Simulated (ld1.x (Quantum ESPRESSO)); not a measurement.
# S TM: all-electron and pseudo phase curves

| Quantity | Value |
| --- | --- |
| Element | S |
| Generator | ld1.x (Quantum ESPRESSO) 7.5 |
| Type | norm-conserving Troullier–Martins (Kleinman–Bylander form) |
| Functional | LDA (PZ) |
| Relativity | non-relativistic |
| Frozen core | [Ne] |
| Valence charge | 6 |
| Reference configuration | 3s2 3p4 |
| Partial waves | 3s (bound): rc 1.50 bohr; 3p (bound): rc 1.75 bohr |
| Local potential | all-electron potential smoothed inside 1.55 bohr (lloc = -1) |
| Core correction | a·sin(br)/r model core inside 1.50 bohr |

The phase is arctan(r·u′/u) with u = r·R(r), unwrapped; energies in Ry, scanned from -3 to 5 Ry. A pole is an energy at which the radial function vanishes at the test radius. The pseudo phase is shifted by a multiple of π to meet the all-electron one at the reference energy, and phase errors are pseudo minus all-electron; the curves can meet again beyond the range given. Levels narrower than the energy grid can be missing from the lists of poles.

| channel | radius (bohr) | reference energy (Ry) | poles, all-electron | poles, pseudo | unbroken range about the reference energy with phases within 0.05 rad | phase error 1 Ry above the reference energy (rad) |
| --- | --- | --- | --- | --- | --- | --- |
| s | 1.91 | -1.26 | 0.89 | 0.80 | below 2.7 | -0.003 |
| p | 1.91 | -0.52 | 2.02 | 1.95 | below 4.4 | -0.003 |

Phases in the s channel:

```tsv
E (Ry)	all-electron	pseudo
-3.00	1.013	1.010
-2.76	0.934	0.930
-2.52	0.822	0.818
-2.28	0.657	0.652
-2.04	0.406	0.401
-1.80	0.041	0.038
-1.56	-0.385	-0.387
-1.32	-0.750	-0.750
-1.08	-1.001	-1.002
-0.84	-1.167	-1.168
-0.60	-1.280	-1.282
-0.36	-1.361	-1.364
-0.12	-1.421	-1.425
0.12	-1.469	-1.474
0.36	-1.507	-1.513
0.60	-1.538	-1.546
0.84	-1.566	-1.575
1.08	-1.590	-1.601
1.32	-1.611	-1.626
1.56	-1.631	-1.649
1.80	-1.650	-1.671
2.04	-1.668	-1.694
2.28	-1.685	-1.718
2.52	-1.703	-1.743
2.76	-1.720	-1.771
3.00	-1.738	-1.804
3.24	-1.757	-1.845
3.48	-1.777	-1.897
3.72	-1.798	-1.968
3.96	-1.822	-2.075
4.20	-1.848	-2.255
4.44	-1.878	-2.600
4.68	-1.912	-3.227
4.92	-1.953	-3.859
```

Time and hardware: the calculation behind this took 0.89 s (wall time) on one thread (processor not recorded).
